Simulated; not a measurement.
The numbers below are computed, except where a source is named.
Rb3+, configuration [Ar] 3d9 4s2 4p5 (not the ground configuration).

Level of theory: scalar-relativistic Kohn-Sham, r2SCAN, spin-polarised, spherical densities, finite nucleus; open shells are filled with parallel spins first (spin-orbit coupling, left out, can overturn this in heavy ions); meta-GGA in the generalised Kohn-Sham scheme; Fermi nuclear charge, rms radius 4.2036 fm (a radial shooting solver on a logarithmic mesh with Libxc functionals).

Energy parts (hartree):
| part | energy |
|---|---|
| total | -2975.36392 |
| kinetic | 3047.64448 |
| electron-nucleus | -7111.21555 |
| Hartree | 1187.38581 |
| exchange-correlation | -99.17866 |

Orbitals (lengths in bohr, moments of r in powers of bohr; <r^-3> diverges for s and p1/2; r(max) is where P^2 peaks):
\begin{tabular}{lrrrrrr}
orbital & occ. & eigenvalue (hartree) & <r> & <1/r> & <r^-3> & r(max) \\ \hline
1s up & 1 & -555.8880 & 0.04030 & 37.87 & - & 0.02629 \\
1s down & 1 & -555.8813 & 0.04030 & 37.87 & - & 0.02629 \\
2s up & 1 & -76.47876 & 0.1777 & 8.448 & - & 0.1495 \\
2s down & 1 & -76.41529 & 0.1776 & 8.452 & - & 0.1494 \\
2p up & 3 & -67.94890 & 0.1551 & 8.239 & 1644 & 0.1197 \\
2p down & 3 & -67.89794 & 0.1550 & 8.242 & 1645 & 0.1197 \\
3s up & 1 & -13.11536 & 0.5046 & 2.845 & - & 0.4480 \\
3s down & 1 & -13.02753 & 0.5052 & 2.839 & - & 0.4484 \\
3p up & 3 & -10.34300 & 0.5113 & 2.692 & 256.7 & 0.4433 \\
3p down & 3 & -10.25236 & 0.5121 & 2.685 & 255.2 & 0.4438 \\
3d up & 5 & -5.79583 & 0.5099 & 2.442 & 32.31 & 0.3892 \\
3d down & 4 & -5.69609 & 0.5115 & 2.436 & 32.15 & 0.3901 \\
4s up & 1 & -2.55454 & 1.353 & 0.9908 & - & 1.206 \\
4s down & 1 & -2.49228 & 1.361 & 0.9849 & - & 1.209 \\
4p up & 3 & -1.86496 & 1.509 & 0.8765 & 32.41 & 1.324 \\
4p down & 2 & -1.80777 & 1.521 & 0.8694 & 31.78 & 1.329 \\
4d up & 0 & -0.89395 & 2.008 & 0.6479 & 2.603 & 1.689 \\
4d down & 0 & -0.85077 & 2.061 & 0.6327 & 2.474 & 1.712 \\
5s up & 0 & -0.73008 & 3.220 & 0.4140 & - & 2.950 \\
5s down & 0 & -0.71564 & 3.293 & 0.4021 & - & 3.047 \\
\end{tabular}

The highest occupied level is 4p down at -49.192 eV. Spin moment in Bohr magnetons: 2. Summed over all electrons, <r^2> = 22.72 bohr^2, which gives a Langevin (diamagnetic) susceptibility term of -18 x 10^-6 cm^3/mol. The electron density at the nucleus is 5.579e+04 e/bohr^3 (large components only). The spin density at the nucleus is 0.350 e/bohr^3 (1s -0.380, 2s -2.546, 3s 2.346, 4s 0.931). The density falls to 0.001 e/bohr^3 at r = 3.17 bohr.

Run time: the calculation behind this took 0.19 s of wall time on one thread (processor not recorded).
